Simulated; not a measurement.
Tc, configuration [Kr] 4d5 5s1 5d1 (not the ground configuration). Method: scalar-relativistic Kohn-Sham, PW91, spin-polarised, spherical densities, finite nucleus; open shells are filled with parallel spins first (spin-orbit coupling, left out, can overturn this in heavy ions); Fermi nuclear charge, rms radius 4.4112 fm; computed with a radial shooting solver on a logarithmic mesh with Libxc functionals.

Unscreened Slater integrals over Kohn-Sham orbitals (eV). They are taken over the spin-up orbitals. Empty in this configuration: 5p.

F0(5d,5d): 2.5268
F2(5d,5d): 1.3440
F4(5d,5d): 0.88472
F0(5d,5s): 3.2326
G2(5d,5s): 0.19986
F0(5d,4d): 3.2973
F2(5d,4d): 0.28917
F4(5d,4d): 0.091616
G0(5d,4d): 0.063231
G2(5d,4d): 0.067587
G4(5d,4d): 0.051366
F0(5d,4p): 3.3256
F2(5d,4p): 0.19360
G1(5d,4p): 0.10220
G3(5d,4p): 0.066977
F0(5d,5p): 3.1799
F2(5d,5p): 0.90343
G1(5d,5p): 0.65340
G3(5d,5p): 0.39429
F0(5s,5s): 8.2290
F0(5s,4d): 9.8527
G2(5s,4d): 2.0454
F0(5s,4p): 10.350
G1(5s,4p): 0.71817
F0(5s,5p): 7.0935
G1(5s,5p): 4.4354
F0(4d,4d): 14.912
F2(4d,4d): 7.3731
F4(4d,4d): 4.7815
F0(4d,4p): 17.191
F2(4d,4p): 8.2514
G1(4d,4p): 10.207
G3(4d,4p): 6.1987
F0(4d,5p): 7.9731
F2(4d,5p): 2.3697
G1(4d,5p): 1.1526
G3(4d,5p): 0.91141
F0(4p,4p): 20.842
F2(4p,4p): 10.945
F0(4p,5p): 8.2450
F2(4p,5p): 1.6580
G0(4p,5p): 0.32816
G2(4p,5p): 0.41655
F0(5p,5p): 6.3539
F2(5p,5p): 3.3512

Derived for the open shells (J is the average intra-shell exchange parameter used in DFT+U). 4d: Racah B = F2/49 - 5 F4/441 = 0.09626 eV, C = 35 F4/441 = 0.3795 eV, C/B = 3.94, F4/F2 = 0.649, J = (F2 + F4)/14 = 0.8682 eV. 5d: Racah B = F2/49 - 5 F4/441 = 0.01740 eV, C = 35 F4/441 = 0.07022 eV, C/B = 4.04, F4/F2 = 0.658, J = (F2 + F4)/14 = 0.1592 eV.

Timing: the calculation behind this took 0.28 s (wall time) on one thread (processor not recorded).
